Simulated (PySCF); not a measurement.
The aim was a calculation of CF3O2S, charge -1, singlet, geometry from GFN2-xTB (a state made from the parent by changing its charge) with PBE0/6-31G run with PySCF.

Here is a job for PySCF.
```python
from pyscf import gto, scf, dft

mol = gto.Mole()
mol.atom = '''
    O     1.397651   -1.433174    0.073788
    S     1.156109   -0.061310   -0.394260
    O     1.675993    0.968010    0.516586
    C    -0.870036    0.102050   -0.006487
    F    -1.240721   -0.091817    1.277817
    F    -1.361117    1.327542   -0.354238
    F    -1.605570   -0.781284   -0.743124
'''
mol.basis = '6-31g'
mol.charge = -1
mol.spin = 0
mol.verbose = 3
mol.build()

mf = dft.RKS(mol)
mf.xc = '25*HF + 0.75*PBE, PBE'
mf.kernel()
```

What the program printed (banner, timings and long lists left out):

```
SCF not converged.
SCF energy = -3159.91935983566
```

Question: What went wrong, and how is it mended?

Answer: Exact exchange was typed in per cent. The run doesn't converge: `SCF not converged.`. Mend: '0.25*HF + 0.75*PBE, PBE'.
```diff
 mf = dft.RKS(mol)
-mf.xc = '25*HF + 0.75*PBE, PBE'
+mf.xc = 'pbe0'
 mf.kernel()
```
The mended run converges to -885.34232 Eh.
